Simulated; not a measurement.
The numbers below are computed, except where a source is named.
Species: Al3+. Configuration: 1s1.5 2s2 2p6 3d0.5 (fractional occupations, a model configuration). Level of theory: scalar-relativistic Kohn-Sham, PBE, spin-polarised, spherical densities, point nucleus; open shells are filled with parallel spins first (a radial shooting solver on a logarithmic mesh with Libxc functionals).

Normalised radial functions P(r) = r R(r), r in bohr:

r         1s down  2p down
0.007132   0.6019   0.0038
0.008042   0.6703   0.0047
0.00914    0.7505   0.0061
0.01031    0.8330   0.0076
0.01162    0.9228   0.0096
0.01321    1.0268   0.0122
0.01489    1.1321   0.0154
0.01679    1.2446   0.0193
0.01908    1.3722   0.0245
0.02151    1.4983   0.0306
0.02426    1.6294   0.0382
0.02757    1.7730   0.0482
0.03108    1.9090   0.0599
0.03533    2.0526   0.0752
0.03983    2.1822   0.0929
0.04491    2.3030   0.1142
0.05104    2.4172   0.1419
0.05755    2.5051   0.1731
0.06489    2.5692   0.2102
0.07375    2.6051   0.2570
0.08315    2.6032   0.3083
0.09375    2.5627   0.3675
0.1066     2.4738   0.4395
0.1201     2.3469   0.5154
0.1365     2.1670   0.6047
0.154      1.9617   0.6950
0.1736     1.7287   0.7900
0.1973     1.4611   0.8936
0.2224     1.2053   0.9893
0.2508     0.9573   1.0793
0.285      0.7144   1.1631
0.3214     0.5168   1.2248
0.3653     0.3447   1.2666
0.4118     0.2215   1.2787
0.4643     0.1330   1.2616
0.5278     0.0710   1.2101
0.595      0.0361   1.1320
0.6709     0.0167   1.0285
0.7625     0.0065   0.8965
0.8597     0.0024   0.7604
0.9694     0.0008   0.6205
1.102      0.0002   0.4768
1.242      0.0000   0.3547
1.412      0.0000   0.2441
1.592      0.0000   0.1614
1.795      0.0000   0.0996
2.04       0.0000   0.0547
2.3        0.0000   0.0285
2.593      0.0000   0.0134
2.947      0.0000   0.0053
3.323      0.0000   0.0019
3.747      0.0000   0.0006
4.258      0.0000   0.0002
4.801      0.0000   0.0000
5.457      0.0000   0.0000
6.153      0.0000   0.0000
6.937      0.0000   0.0000
7.884      0.0000   0.0000
8.89       0.0000   0.0000

1s down: eigenvalue -1603.2 eV, 0 radial nodes, <r> = 0.119 bohr, 90 % of the charge inside 0.213 bohr. 2p down: eigenvalue -119.24 eV, 0 radial nodes, <r> = 0.565 bohr, 90 % of the charge inside 0.949 bohr.

Timing: the run behind this took 0.16 s of wall time on one thread (processor not recorded).
